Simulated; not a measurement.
Reactions of `C[S][GeH2][Cl]`.

Computed with an electronic-structure code on PBE0-D4/def2-TZVP structures; ΔE is electronic, products minus reactants. CCSD(T)/CBS adds triple-zeta CCSD(T) − MP2 to the extrapolated MP2 energy (def2 sets, frozen cores). This one scheme is used for every species. For Ge, Se outer-core shells are correlated without core-valence functions, which leaves a few kJ/mol of doubt a bond. Scalar relativity is left out up to krypton. One conformer a species, not always the lowest.

**Question.** Order these by ΔE at CCSD(T)/CBS, lowest first. (An estimate is asked.)
A. `C[S][GeH2][Cl]` + CH₃OH → `C[O][GeH2][Cl]` + CH₃SH
B. `C[S][GeH2][Cl]` + `C[O][Al]([OH])[Cl]` → `C[O][Al]([Cl])[O]C` + `[SH][GeH2][Cl]`
C. `C[S][GeH2][Cl]` + `C=NB[SiH3]` → `C=NB(C)[SiH3]` + `[SH][GeH2][Cl]`
D. `C[S][GeH2][Cl]` + NH₃ → `[NH2][GeH2][Cl]` + CH₃SH
E. `C[S][GeH2][Cl]` + H₂Se → `[Cl][GeH2][SeH]` + CH₃SH

**Answer.** C (-47.8 kJ/mol), E (-1.0 kJ/mol), A (+26.7 kJ/mol), D (+38.3 kJ/mol), B (+53.6 kJ/mol).

Largest T1 diagnostic: 0.017, for `C=NB[SiH3]`.

Wall-clock times of runs on species here: PBE0-D4/def2-TZVP vibrational analysis (11 runs), 4.5 s to 3.7 min each. They ran on 2 to 4 threads of various AMD EPYC and Intel Xeon processors (where recorded). Some shared hosts; development build.
